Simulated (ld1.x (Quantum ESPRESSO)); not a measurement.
**Scattering properties, TM potential for bromine**

Br (Z = 35), norm-conserving Troullier–Martins (Kleinman–Bylander form), made with ld1.x (Quantum ESPRESSO) 7.5 (PBEsol, scalar-relativistic). Core [Ar], reference 3d10 4s2 4p5. Waves: 4s (bound): rc 1.00 bohr; 4p (bound): rc 1.80 bohr; 3d (bound): rc 0.65 bohr. Local part: all-electron potential smoothed inside 0.50 bohr (lloc = -1). Core correction: Bessel-smoothed model core inside 0.60 bohr.

The phase is arctan(r·u′/u) with u = r·R(r), unwrapped; energies in Ry, scanned from -7 to 5 Ry. A pole is an energy at which the radial function vanishes at the test radius. The pseudo phase is shifted by a multiple of π to meet the all-electron one at the reference energy, and phase errors are pseudo minus all-electron; the curves can meet again beyond the range given. Levels narrower than the energy grid can be missing from the lists of poles.

| channel | radius (bohr) | reference energy (Ry) | poles, all-electron | poles, pseudo | unbroken range about the reference energy with phases within 0.05 rad | phase error 1 Ry above the reference energy (rad) |
| --- | --- | --- | --- | --- | --- | --- |
| s | 1.94 | -1.48 | 0.64 | 0.51, 4.07 | below 1.7 | -0.004 |
| p | 1.94 | -0.58 | 2.35 | 2.25 | below 5.0 | -0.003 |
| d | 1.94 | -4.90 | -4.87 | -4.87 | the whole range | +0.000 |

Note: ghost states, extra bound levels that the all-electron valence spectrum of the same l lacks: s at -411.5 eV, p at -254.6 eV. A true bound ghost makes a file unfit for plane-wave use.

Phases in the p channel:

```
E (Ry)  all-electron  pseudo
 -7.00         1.353   1.352
 -6.48         1.341   1.340
 -5.96         1.328   1.327
 -5.44         1.312   1.311
 -4.92         1.293   1.292
 -4.40         1.269   1.268
 -3.88         1.238   1.237
 -3.36         1.196   1.195
 -2.84         1.136   1.134
 -2.32         1.042   1.040
 -1.80         0.876   0.874
 -1.28         0.533   0.531
 -0.76        -0.163  -0.164
 -0.24        -0.855  -0.856
  0.28        -1.195  -1.197
  0.80        -1.361  -1.365
  1.32        -1.458  -1.464
  1.84        -1.523  -1.530
  2.36        -1.572  -1.581
  2.88        -1.611  -1.623
  3.40        -1.646  -1.662
  3.92        -1.679  -1.701
  4.44        -1.712  -1.745
  4.96        -1.748  -1.798
```

Cost: the run behind this took 1.9 s of wall time on one thread (processor not recorded).
